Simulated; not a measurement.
Reactions of C2H6BrNSi (`N=C[SiH2]CBr`).

Gas-phase electronic energies from the program, PBE0-D4/def2-TZVP geometries. CCSD(T)/CBS is the MP2 limit (def2-TZVPP, def2-QZVPP) plus CCSD(T) − MP2 in def2-TZVPP, frozen cores. This one scheme is used for every species. For Br, Se outer-core shells are correlated without core-valence functions, which leaves a few kJ/mol of doubt a bond. Scalar relativity is left out up to krypton. Each species was taken in one conformer, which may not be the lowest.

Q: Order these by ΔE at CCSD(T)/CBS, lowest first. (An estimate is asked.)
A. `N=C[SiH2]CBr` + `[CH3][AlH2]` → `[AlH2][CH2]CBr` + `N=C[SiH3]`
B. `N=C[SiH2]CBr` + `B[SiH2]B` → `B[SiH2]CBr` + `B[SiH2]C=N`
C. `N=C[SiH2]CBr` + `FC(F)(F)[SeH]` → `N=C[SiH2][SeH]` + `FC(F)(F)CBr`
D. `N=C[SiH2]CBr` + `N[SiH2]CF` → `N=C[SiH2]N` + `FC[SiH2]CBr`
E. `N=C[SiH2]CBr` + `N[SiH2][SiH](N)O` → `N=C[SiH2][SiH2]N` + `N[SiH](O)CBr`
F. `N=C[SiH2]CBr` + `CCCCCC` → `CCCCCCCBr` + `N=C[SiH3]`

A: C (-1.09 eV), E (-0.29 eV), D (-0.02 eV), B (+0.12 eV), F (+0.26 eV), A (+0.43 eV).

Largest T1 diagnostic: 0.015, for `B[SiH2]B`.

Wall-clock time of a run on species here: CCSD(T)/def2-QZVPP single point, 6.2 min. It ran on 2 threads (processor not recorded). Development build of the program.
